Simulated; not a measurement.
Start from `NCO[SiH2]Cl` and change one atom or group to get `CCOCN`.

PBE0-D4/def2-TZVP geometries, multiplicity 1. Each molecule was computed in one conformer, which needn't be the lowest.

| property | `NCO[SiH2]Cl` |
| --- | --- |
| LUMO energy (ωB97M-V/def2-TZVPP) / eV | 2.18 |
| HOMO energy (ωB97M-V/def2-TZVPP) / eV | -10.24 |
| HOMO energy (PBE/def2-TZVPP) / eV | -6.32 |
| LUMO energy (PBE/def2-TZVPP) / eV | -0.30 |
| HOMO energy (B3LYP/def2-TZVPP) / eV | -7.56 |
| HOMO energy (PBE0/def2-TZVPP) / eV | -7.82 |

(1) Give the same properties after the change, and the shifts. (An estimate is asked.)

Answers

(1) Computed: 
```tsv
property	`CCOCN`	shift
LUMO energy (ωB97M-V/def2-TZVPP) / eV	2.65	0.47
HOMO energy (ωB97M-V/def2-TZVPP) / eV	-9.81	0.43
HOMO energy (PBE/def2-TZVPP) / eV	-5.78	0.54
LUMO energy (PBE/def2-TZVPP) / eV	0.43	0.73
HOMO energy (B3LYP/def2-TZVPP) / eV	-7.16	0.40
HOMO energy (PBE0/def2-TZVPP) / eV	-7.37	0.45
```

With PBE0 the HOMO rises by 0.45 eV and the LUMO rises by 0.69 eV, so the gap widens by about 0.24 eV. PBE moves the HOMO by 0.54 eV and ωB97M-V by 0.43 eV.

B3LYP here is the variant with VWN-RPA as its local correlation; programs differ in this.

Positive LUMOs are unbound, so they and the gaps depend on the basis.

Wall-clock times of runs on species here (11 to 14 atoms): PBE0-D4/def2-TZVPP single point (2 runs), 3.2 to 3.8 s each; B97M-V/def2-TZVPP single point, 9.5 s; PBE0-D4/def2-TZVP relaxation (2 runs), 19 to 72 s each; PBE0-D4/def2-TZVP vibrational analysis, 2.7 min. They ran on 4 threads of Arm Neoverse V1 (where recorded). Some hosts were shared, and the program was a development build.
